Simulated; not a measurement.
Reactions of `CCOBO`.

Computed with an electronic-structure code on PBE0-D4/def2-TZVP structures; ΔE is electronic, products minus reactants. CBS: MP2 limit from def2 TZ/QZ plus the TZ coupled-cluster correction, frozen cores. This one scheme is used for every species. DFT in def2-TZVPP. def2 core potentials past Kr. For Sb, Sn outer-core shells are correlated without core-valence functions, which leaves a few kJ/mol of doubt a bond. One conformer a species, not always the lowest.

```tsv
reaction	PBE0-D4 (kJ/mol)	CCSD(T)/CBS(def2) (kJ/mol)
`CCOBO` + `CC(=N)S` → `CC(=N)SBO` + ethanol	70	75
`CCOBO` + `C=CCS[SiH3]` → `OBCS[SiH3]` + `C=COCC`	144	152
`CCOBO` + `[NH2][SbH][SiH3]` → `[CH3][Sb]([NH2])[SiH3]` + `COBO`	-11	-17
`CCOBO` + `CC(O)(O)F` → `CCOBF` + `CC(O)(O)O`	6	1
`CCOBO` + CH₄ → `CBO` + ethanol	136	139
`CCOBO` + `NCN[SiH3]` → `OBN[SiH3]` + `CCOCN`	7	8
`CCOBO` + `CCCl` → `OBCCCl` + ethanol	136	138
`CCOBO` + HCl → `OBCl` + ethanol	41	45
`CCOBO` + `B1CN1` → `CCN1BC1` + `OBO`	-37	-37
`CCOBO` + `[F][SnH3]` → `O[BH][SnH2][F]` + ethanol	131	132
```

Largest T1 diagnostic: 0.015, for `O[BH][SnH2][F]`.

Wall-clock times of runs on species here: CCSD(T)/def2-TZVPP single point (27 runs), 0.25 s to 5.2 min each. They ran on 2 to 4 threads of various AMD EPYC, Arm Neoverse and Intel Xeon processors (where recorded). Some shared hosts; development build.
